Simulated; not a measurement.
The numbers below are computed, except where a source is named.
Effect of the nuclear size on the nobelium ion No+, [Rn] 5f14 7s1. Level of theory: Dirac Kohn-Sham, LDA (Slater exchange, Perdew-Wang correlation), spin-unpolarised, spherical densities, finite nucleus; Fermi nuclear charge, rms radius 5.9 fm (a radial shooting solver on a logarithmic mesh with Libxc functionals). The rms radius is varied about that value; shifts are against it.

rms radius (fm)  total energy shift (eV)  density at nucleus (e/bohr^3)  1s1/2 shift (meV)  2s1/2 shift (meV)  5p1/2 shift (meV)  6s1/2 shift (meV)  6p1/2 shift (meV)  7s1/2 shift (meV)  7p1/2 (empty) shift (meV)
4.8902                              -309                      1.653e+07            -116000             -21800              -43.9              -79.1              -4.65              -6.45                      0.948
5.4624                              -136                      1.525e+07             -50800              -9580              -19.3              -34.7              -2.05              -2.83                      0.415
5.8989                                 0                      1.443e+07              0.000              0.000              0.000              0.000              0.000              0.000                      0.000
6.359                                146                      1.366e+07              54700              10300               20.9               37.4               2.22               3.05                     -0.446
7.2556                               440                       1.24e+07             164000              30900               63.0                112               6.72               9.14                      -1.34

Slopes of the eigenvalues against <r^2> in GHz/fm^2, as finite differences over the two radii next to the reference (eigenvalue slopes, not the field-shift constants of lines): 1s1/2 2410000, 2s1/2 454000, 5p1/2 917, 6s1/2 1640, 6p1/2 97.5, 7s1/2 134, 7p1/2 (empty) -19.6.

Timing: 5 timed runs behind this took 0.21 s of wall time each, on one thread (processor not recorded).
